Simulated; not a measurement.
Consider the substitution at a C–Te bond: `OB(O)[Te]C(F)(F)F` + HBr → `FC(F)(F)Br` + `OB(O)[TeH]`.

Gas-phase electronic energies from the program, PBE0-D4/def2-TZVP geometries. CBS: MP2 limit from def2 TZ/QZ plus the TZ coupled-cluster correction, frozen cores. DFT in def2-TZVPP. Elements past krypton have def2 core potentials. For Br, Te outer-core shells are correlated without core-valence functions, which leaves a few kJ/mol of doubt a bond. Scalar relativity is left out up to krypton. Each species was taken in one conformer, which may not be the lowest.

```csv
species,r2SCAN energy (Eh)
`OB(O)[Te]C(F)(F)F`,-782.39543
HBr,-2574.74141
`FC(F)(F)Br`,-2911.78797
`OB(O)[TeH]`,-445.33926
```

Task: Work out ΔE.

Result: ΔE = (-2911.78797) + (-445.33926) − (-782.39543) − (-2574.74141) = 0.00961 Eh = +25.2 kJ/mol. CCSD(T)/CBS gives +33.5 kJ/mol.

Largest T1 diagnostic among the species: 0.013.

In def2-TZVPP, CCSD(T) changes the Hartree–Fock value by +9.8 kJ/mol (the triples alone add +1.4 kJ/mol) and MP2 changes it by +8.8 kJ/mol. The D4 term adds +6.1 kJ/mol with B3LYP and +3.7 kJ/mol with PBE0; it sums over pairs of atoms, weighted by their polarisabilities, and B3LYP, whose exchange is more repulsive, gets the larger term.

B3LYP here is the variant with VWN-RPA as its local correlation; programs differ in this.

Wall-clock times of runs on species here (2 to 10 atoms): PBE0-D4/def2-TZVPP single point (4 runs), 0.5 to 2.5 s each on 2 to 4 threads, plus one NVIDIA H100 GPU for one of the runs; PBE0-D4/def2-TZVP vibrational analysis (3 runs), 3.5 to 92 s each on 2 to 4 threads. They ran on AMD EPYC 7R13 or Arm Neoverse V2 (where recorded). Some hosts and some GPUs were shared, and the program was a development build.
